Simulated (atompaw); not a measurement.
# PBE PAW (atompaw) dataset for dysprosium (Dy), scalar-relativistic all-electron reference.

```json
{"Element": "Dy (Z = 66)", "Generator": "atompaw 4.2.0.5", "Type": "PAW", "Functional": "PBE", "Relativity": "scalar-relativistic", "Frozen core": "[Kr] 4d10", "Valence charge": "20", "Reference configuration": "4f9 5s2 5p6 5d1 6s2 6p0", "Partial waves": "5s (bound): rc 2.40 bohr; 6s (bound): rc 1.80 bohr; 5p (bound): rc 2.55 bohr; 6p (bound, empty): rc 3.00 bohr; 5d (bound): rc 3.00 bohr; 5d channel at 0.85 Ry: rc 3.00 bohr; 4f (bound): rc 1.30 bohr; 4f channel at 0.1 Ry: rc 1.30 bohr", "Local potential": "troulliermartins scheme with l = 4 at 0 Ry, radius 2.55 bohr", "Core correction": "smooth core density matched at 2.50 bohr", "Augmentation charge": "sinc compensation charge, radius 2.35 bohr; PAW radius 3.00 bohr; waves and projectors: custom rrkj gramschmidtortho"}
```

Task: Is a potential produced?

Result: No. atompaw 4.2.0.5 stopped with "atompaw: The overlap operator has at least one negative eigenvalue!": the overlap operator built from these waves and projectors is not positive definite.

Run time: the atompaw run behind this lasted 21 s of wall time on one thread (processor not recorded).
